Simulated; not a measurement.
Results of a calculation; reference values are marked as such.
Ds, 110 electrons, occupied as [Rn] 5f14 6d9 7s1 (a chosen configuration; the ground configuration is not known). Level of theory: scalar-relativistic Kohn-Sham, LDA (Slater exchange, Perdew-Wang correlation), spin-polarised, spherical densities, finite nucleus; open shells are filled with parallel spins first (spin-orbit coupling, left out, can overturn this in heavy ions); Fermi nuclear charge, rms radius 6.05 fm (estimated from 0.836 A^(1/3) + 0.57 fm); hard spherical wall at 12 bohr (a radial shooting solver on a logarithmic mesh with Libxc functionals).

Normalised radial functions P(r) = r R(r), r in bohr:

r            5f up  6p down
0.0007443   0.0000   0.0035
0.001025    0.0000   0.0057
0.001412    0.0000   0.0093
0.001959    0.0000   0.0151
0.002698    0.0000   0.0243
0.003716    0.0000   0.0384
0.005159    0.0000   0.0605
0.007104    0.0002   0.0915
0.009862    0.0005   0.1337
0.01358     0.0015   0.1808
0.0187      0.0045   0.2193
0.02596     0.0133   0.2189
0.03575     0.0360   0.1392
0.04963     0.0919  -0.0421
0.06835     0.2054  -0.2456
0.09413     0.3960  -0.2889
0.1307      0.6286  -0.0097
0.1799      0.7254   0.3667
0.2478      0.4554   0.2990
0.344      -0.2561  -0.3141
0.4737     -1.0047  -0.5780
0.6576     -1.2819   0.0989
0.9057     -0.9949   0.9233
1.247      -0.5240   1.0394
1.731      -0.1837   0.5963
2.384      -0.0435   0.2010
3.283      -0.0062   0.0381
4.558      -0.0004   0.0033
6.277      0.0000   0.0001
8.714      0.0000   0.0000
12         0.0000   0.0000

5f up: eigenvalue -55.892 eV, 1 radial node at r = 0.310 bohr, <r> = 0.753 bohr, 90 % of the charge inside 1.14 bohr. 6p down: eigenvalue -52.731 eV, 4 radial nodes at r = 0.0465, 0.132, 0.295, 0.636 bohr, <r> = 1.23 bohr, 90 % of the charge inside 1.76 bohr.

Run time: the calculation behind this took 0.4 s of wall time on one thread (processor not recorded).
